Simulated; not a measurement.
Reaction (redistribution): `O[SiH](O)[SiH](Cl)Cl` + `COC[SiH2]O` → `CO[SiH](Cl)Cl` + `O[SiH2]C[SiH](O)O`

Isolated molecules relaxed with PBE0-D4/def2-TZVP; ΔE leaves out vibrations. CCSD(T)/CBS is the MP2 limit (def2-TZVPP, def2-QZVPP) plus CCSD(T) − MP2 in def2-TZVPP, frozen cores. Functionals use def2-TZVPP. One conformer a species, not always the lowest.

CCSD(T)/CBS gives -253.8 kJ/mol.

Question: Another level gave -258.6 kJ/mol. Which?
A. MP2/def2-TZVPP
B. HF/def2-TZVPP
C. PBE0-D4/def2-TZVPP
D. CCSD/def2-TZVPP

Answer: B. HF/def2-TZVPP -258.6, PBE0-D4 -235.6, CCSD/def2-TZVPP -254.4, MP2/def2-TZVPP -267.2 kJ/mol.

Largest T1 diagnostic among the species: 0.011.

From PBE to PBE0 (25 % exact exchange), in def2-TZVPP and without D4, ΔE moves by −13.8 kJ/mol.

CCSD(T)/CBS has its own doubt, a few kJ/mol and more with outer-core shells, so smaller differences from it don't rank the levels.

Wall-clock times of runs on species here: PBE0-D4/def2-TZVP vibrational analysis (2 runs), 2.3 to 2.7 min each. They ran on 4 threads of Arm Neoverse V1 or Arm Neoverse V2. Shared hosts; development build.
